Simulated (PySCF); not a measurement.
Compound: C7H7NS.
Cartesian coordinates in Å at the GFN2-xTB level; atoms count from 1:
```
atom  x, y, z in Å
N1     4.694    0.677   -0.564
C2     3.557    0.751   -0.471
C3     2.124    0.815   -0.346
C4     1.558   -0.537    0.128
C5     0.116   -0.463    0.242
C6    -1.072   -0.344    0.348
C7    -2.515   -0.211    0.427
C8    -3.132   -0.381   -0.920
S9    -4.237    0.616   -1.542
H10    1.868    1.601    0.370
H11    1.696    1.080   -1.317
H12    1.988   -0.799    1.100
H13    1.825   -1.321   -0.586
H14   -2.903   -0.997    1.088
H15   -2.786    0.760    0.848
H16   -2.789   -1.238   -1.493
```

Vertical excitations from PySCF (density fitting, frozen core in the response, grid level 2 and gas phase unless stated; continuum runs use non-equilibrium linear response for the excitations) on a GFN2-xTB geometry. Reference run:

| settings | S1, eV (f) | S2, eV (f) | S3, eV (f) | S4, eV (f) | S5, eV (f) | S6, eV (f) | T1, eV (Tamm–Dancoff) | mean α (au) |
| --- | --- | --- | --- | --- | --- | --- | --- | --- |
| PBE0/def2-SVPD, full TDDFT, 6 singlets | 2.44 (0.000) | 4.54 (0.006) | 4.61 (0.047) | 6.02 (0.034) | 6.19 (0.199) | 6.30 (0.014) | 1.91 | 109.6 |

Task: What do these settings give: PBE0/def2-SVPD, IEF-PCM dichloromethane, full TDDFT, 12 singlets?

Result: 
```
                                                        settings    S1, eV (f)    S2, eV (f)    S3, eV (f)    S4, eV (f)    S5, eV (f)    S6, eV (f)  T1, eV (Tamm–Dancoff)  mean α (au)
PBE0/def2-SVPD, IEF-PCM dichloromethane, full TDDFT, 12 singlets  2.56 (0.000)  4.37 (0.015)  4.43 (0.053)  6.05 (0.356)  6.25 (0.052)  6.44 (0.002)                   2.06        139.8
```

S1 moves by +0.12 eV. States are counted by energy in each run and needn't keep their character from row to row.

Task: Which orbital pairs make up S1 in each run, and how does it sit against the orbital gap?

Result: 
```tsv
settings	S1 configurations (weight)	S1 (eV)	orbital gap (eV)	S1 − gap (eV)
PBE0/def2-SVPD, full TDDFT, 6 singlets	H→L 0.99	2.44	4.26	-1.82
PBE0/def2-SVPD, IEF-PCM dichloromethane, full TDDFT, 12 singlets	H→L 0.99	2.56	4.37	-1.81
```

Geometry: GFN2-xTB, one conformer.

Time and hardware: of two timed runs behind this (TDDFT PBE0/def2-SVPD; inputs of 16 atoms), the shorter needed 79 s of wall time and the longer 1.7 min, on one thread of Arm Neoverse N1. The hosts were shared with other jobs, which can slow a run.
